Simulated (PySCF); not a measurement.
Several species in one continuum solvent.

Computed with PySCF at PBE0/pcSseg-1, non-relativistic, each on one gas-phase PBE0-D3(BJ)/def2-SVP geometry that isn't relaxed in the solvent. The solvent is an IEF-PCM continuum (van der Waals radii × 1.2). The model holds no explicit solvent molecules, cavitation or dispersion. Spin–orbit coupling is left out although an atom past zinc is present.

Problem. Order them by E(solvent) − E(gas) in chloroform (ε = 4.711), most negative first (kcal/mol).
A. `[H]/[N:1]=[CH:2]/[C:3]1=[CH:4][O:5][GaH2-:6][O+:7]=[CH:8]1` with N1–C2–C3–C4 180°
B. `[O:1]=[CH:2][O:3][c:4]1[cH:5][cH:6][n+:7]([GaH3-:8])[cH:9][cH:10]1` with O1–C2–O3–C4 0°, C2–O3–C4–C5 0°
C. `[F:1][B:2]([F:3])[C@H:4]1[CH2:5][O:6][SiH2:7][CH2:8]1` with F1–B2–C4–C5 150°, B2–C4–C5–O6 161°, C4–C5–O6–Si7 -27°, C5–O6–Si7–C8 4°, O6–Si7–C8–C4 18°
D. `[CH3:1][CH2:2][CH2:3][AlH2-:4][AsH3+:5]` with C1–C2–C3–Al4 -61°, C2–C3–Al4–As5 83°

Solution. B (-7.8), A (-5.0), D (-4.6), C (-3.1).

```json
{"SMILES": "O=COc1cc[n+]([GaH3-])cc1", "charge": "0", "ΔE (kcal/mol)": "-7.8", "polarisation term (kcal/mol)": "-8.7", "HOMO shift (eV)": "-0.43", "dipole gas (D)": "6.98", "dipole solvent (D)": "8.14", "atoms": "18"}
{"SMILES": "[H]/N=C/C1=C[O][GaH2-][O+]=C1", "charge": "0", "ΔE (kcal/mol)": "-5.0", "polarisation term (kcal/mol)": "-5.5", "HOMO shift (eV)": "+0.12", "dipole gas (D)": "2.94", "dipole solvent (D)": "3.57", "atoms": "14"}
{"SMILES": "CC[CH2][AlH2-][AsH3+]", "charge": "0", "ΔE (kcal/mol)": "-4.6", "polarisation term (kcal/mol)": "-5.3", "HOMO shift (eV)": "-0.02", "dipole gas (D)": "3.56", "dipole solvent (D)": "4.51", "atoms": "17"}
{"SMILES": "FB(F)[C@H]1CO[SiH2]C1", "charge": "0", "ΔE (kcal/mol)": "-3.1", "polarisation term (kcal/mol)": "-3.4", "HOMO shift (eV)": "+0.09", "dipole gas (D)": "1.02", "dipole solvent (D)": "1.21", "atoms": "15"}
```

The polarisation term is half the interaction of the solute with the induced surface charges.

Time and hardware: 8 timed runs behind this (PBE0/pcSseg-1 NMR shielding; inputs of 14 to 18 atoms) needed 23 s to 1.9 min of wall time each (median 51 s), on one thread of Arm Neoverse N1 or Arm Neoverse V2. The hosts were shared with other jobs.
